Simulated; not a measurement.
The numbers below are computed, except where a source is named.
Species: the dubnium ion Db+. Configuration: [Rn] 5f13 6d3 7s2 (not the ground configuration).

Code: a radial shooting solver on a logarithmic mesh with Libxc functionals. Model: scalar-relativistic Kohn-Sham, BLYP, spin-polarised, spherical densities, point nucleus; open shells are filled with parallel spins first (spin-orbit coupling, left out, can overturn this in heavy ions).

Energy parts (hartree):
| part | energy |
|---|---|
| total | -39520.1165 |
| kinetic | 50232.6522 |
| electron-nucleus | -103443.9821 |
| Hartree | 14296.3143 |
| exchange-correlation | -605.1009 |

Orbitals (lengths in bohr, moments of r in powers of bohr; <r^-3> diverges for s and p1/2):
orbital  occ.  eigenvalue (hartree)  <r^-3>
1s down     1             -5968.260       -
1s up       1             -5968.260       -
2s up       1             -1178.387       -
2s down     1             -1178.384       -
2p up       3             -919.3662   85560
2p down     3             -919.3637   85560
3s up       1             -310.0575       -
3s down     1             -310.0496       -
3p up       3             -240.3256   21900
3p down     3             -240.3170   21900
3d up       5             -192.9024    2102
3d down     5             -192.8945    2102
4s up       1             -85.44412       -
4s down     1             -85.43754       -
4p up       3             -62.85759    6166
4p down     3             -62.85209    6165
4d up       5             -44.78610   552.6
4d down     5             -44.77975   552.5
4f up       7             -27.11587   128.8
4f down     7             -27.10706   128.8
5s up       1             -20.93844       -
5s down     1             -20.91363       -
5p up       3             -13.58574    1666
5p down     3             -13.55665    1668
5d up       5              -7.22333   128.1
5d down     5              -7.19209   128.2
6s up       1              -3.59108       -
6s down     1              -3.54889       -
6p up       3              -1.79900   279.5
6p down     3              -1.74370   283.2
5f up       7              -1.39095   18.62
5f down     6              -1.35384   18.72
7s up       1              -0.52925       -
7s down     1              -0.48507       -
6d up       3              -0.45458   10.14
6d down     0              -0.39680   9.785

The highest occupied level is 6d up at -12.370 eV. Spin moment in Bohr magnetons: 4. Summed over all electrons, <r^2> = 73.15 bohr^2, which gives a Langevin (diamagnetic) susceptibility term of -57.9 x 10^-6 cm^3/mol.

The calculation behind this took 0.4 s of wall time on one thread (processor not recorded).
